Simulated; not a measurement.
An input meant for (Me2In-mu-CCH)2 (C₈H₁₄In₂) (charge 0, singlet).

```yaml
crystal:
  periodic: [false, false, false]
  atoms:
    - {symbol: In, position_ang: [-0.924300, 1.270715, 0.472493]}
    - {symbol: C, position_ang: [-1.241989, 1.163287, 2.617344]}
    - {symbol: C, position_ang: [-1.385636, -0.616011, 0.035033]}
    - {symbol: C, position_ang: [-1.385636, -0.916011, -0.264967]}
    - {symbol: C, position_ang: [-2.425723, -1.567581, -0.450663]}
    - {symbol: In, position_ang: [0.925805, -1.272575, -0.472624]}
    - {symbol: C, position_ang: [1.412745, -2.492289, 1.256644]}
    - {symbol: C, position_ang: [1.273920, -1.194111, -2.614380]}
    - {symbol: C, position_ang: [1.388579, 0.918059, 0.242956]}
    - {symbol: C, position_ang: [2.405450, 1.605789, 0.426904]}
    - {symbol: H, position_ang: [-0.758033, 0.242602, 2.994501]}
    - {symbol: H, position_ang: [-0.790725, 2.043932, 3.113536]}
    - {symbol: H, position_ang: [-2.324886, 1.127154, 2.844070]}
    - {symbol: H, position_ang: [-1.063536, 3.532845, -1.098308]}
    - {symbol: H, position_ang: [-0.951348, 2.061352, -2.138858]}
    - {symbol: H, position_ang: [-2.529365, 2.515996, -1.388367]}
    - {symbol: H, position_ang: [-3.334671, -2.136086, -0.613315]}
    - {symbol: H, position_ang: [0.986186, -2.008652, 2.155679]}
    - {symbol: H, position_ang: [2.510655, -2.574844, 1.371434]}
    - {symbol: H, position_ang: [0.977368, -3.503781, 1.143620]}
    - {symbol: H, position_ang: [2.358111, -1.110142, -2.821585]}
    - {symbol: H, position_ang: [0.753896, -0.305804, -3.020011]}
    - {symbol: H, position_ang: [0.875759, -2.105458, -3.100526]}
    - {symbol: H, position_ang: [3.293756, 2.206439, 0.588099]}
basis:
  gaussian: {orbitals: def2-mTZVP, fitting: {mean_field: def2-universal-jkfit}}
hamiltonian: {xc: {name: SVWN5}, pseudopotentials: {relativity: scalar}}
output: {forces: true}
```

```sh
$ dft run in.yaml --threads 2 --pin off --events-out ev --progress --plain --max-ram 22528MiB --backend cuda --devices 0, --max-vram 18GiB
```

Shortened log:

```
Functional definition: SVWN5
1288 factors; integrals over basis functions are off by at most 8.0e-1 eV
mean field evaluation 1: about -18413.6561 eV, gradient 2.3e2 eV
mean field evaluation 2: about -17213.0227 eV, gradient 3.8e2 eV
mean field evaluation 4: about -18467.0246 eV, gradient 1.3e2 eV
mean field evaluation 8: about -18512.8198 eV, gradient 8.3e1 eV
mean field evaluation 16: about -18559.0601 eV, gradient 9.7e0 eV
mean field evaluation 32: about -18545.9747 eV, gradient 4.5e1 eV
mean field evaluation 64: about -18560.6317 eV, gradient 1.7e0 eV
mean field evaluation 96: about -18559.9446 eV, gradient 5.3e0 eV
mean field evaluation 128: about -18560.4930 eV, gradient 2.7e-2 eV
mean field -18560.66617784 eV, -682.0919011642 hartree, gradient 1.5e-5 eV, S^2 0.000000; 8 other end points of the search recorded, 0 dependent functions left out
reference -18560.66626656 eV, -682.0919044247 hartree; 52, 52 occupied and 214, 214 virtual orbitals, 1288 factors
Total energy: -18560.66626656 eV, -682.0919044247 hartree
Relativity: scalar
Atom 0 at    -0.924300     1.270715     0.472493 Å, force     1.570330     5.680691     0.537949 eV/Å
Atom 1 at    -1.241989     1.163287     2.617344 Å, force    -0.141176     0.914278     0.524689 eV/Å
Atom 2 at    -1.385636    -0.616011     0.035033 Å, force    10.389436   758.243764   751.734591 eV/Å
Atom 3 at    -1.385636    -0.916011    -0.264967 Å, force    -5.078782  -754.594949  -749.185255 eV/Å
Atom 4 at    -2.425723    -1.567581    -0.450663 Å, force    -8.527954    -8.994339    -4.993316 eV/Å
Atom 5 at     0.925805    -1.272575    -0.472624 Å, force     3.960210    -0.225076    -0.517065 eV/Å
Atom 6 at     1.412745    -2.492289     1.256644 Å, force    -0.757710    -0.070855    -0.090259 eV/Å
Atom 7 at     1.273920    -1.194111    -2.614380 Å, force    -0.650159    -0.107875     0.104874 eV/Å
Atom 8 at     1.388579     0.918059     0.242956 Å, force     0.246887    -0.695932    -0.000030 eV/Å
Atom 9 at     2.405450     1.605789     0.426904 Å, force    -0.760468    -0.525504    -0.151277 eV/Å
Atom 10 at    -0.758033     0.242602     2.994501 Å, force     0.019008     0.096896    -0.256184 eV/Å
Atom 11 at    -0.790725     2.043932     3.113536 Å, force    -0.164013    -0.280091     0.065847 eV/Å
Atom 12 at    -2.324886     1.127154     2.844070 Å, force     0.240476     0.018534    -0.052280 eV/Å
Atom 13 at    -1.063536     3.532845    -1.098308 Å, force    -2.291777    -0.425274    -0.207502 eV/Å
Atom 14 at    -0.951348     2.061352    -2.138858 Å, force     0.962199    -1.630119     1.358810 eV/Å
Atom 15 at    -2.529365     2.515996    -1.388367 Å, force     0.824820     1.960516     0.663627 eV/Å
Atom 16 at    -3.334671    -2.136086    -0.613315 Å, force     0.348246     0.265918     0.179283 eV/Å
Atom 17 at     0.986186    -2.008652     2.155679 Å, force     0.146685    -0.142284    -0.135162 eV/Å
Atom 18 at     2.510655    -2.574844     1.371434 Å, force    -0.206722     0.210000    -0.220967 eV/Å
Atom 19 at     0.977368    -3.503781     1.143620 Å, force     0.106903     0.245595     0.088907 eV/Å
Atom 20 at     2.358111    -1.110142    -2.821585 Å, force    -0.162349    -0.004245     0.341402 eV/Å
Atom 21 at     0.753896    -0.305804    -3.020011 Å, force     0.092485    -0.119421     0.130653 eV/Å
Atom 22 at     0.875759    -2.105458    -3.100526 Å, force     0.086740     0.234195     0.119238 eV/Å
Atom 23 at     3.293756     2.206439     0.588099 Å, force    -0.253316    -0.054423    -0.040573 eV/Å
Dipole moment:     0.969339    -0.594504     0.481836 e Å
```

In this input one atom was put on top of another. Self-consistency was reached. The result belongs to that input, not to the species as meant.

In the def2 sets In takes a core potential; there is no spin–orbit coupling.

Timing: the run behind this (24 atoms in its input) needed 20 s on one NVIDIA H100 GPU, with 2 threads of AMD EPYC 7R13. The host and GPU were shared, and the program was a development build.
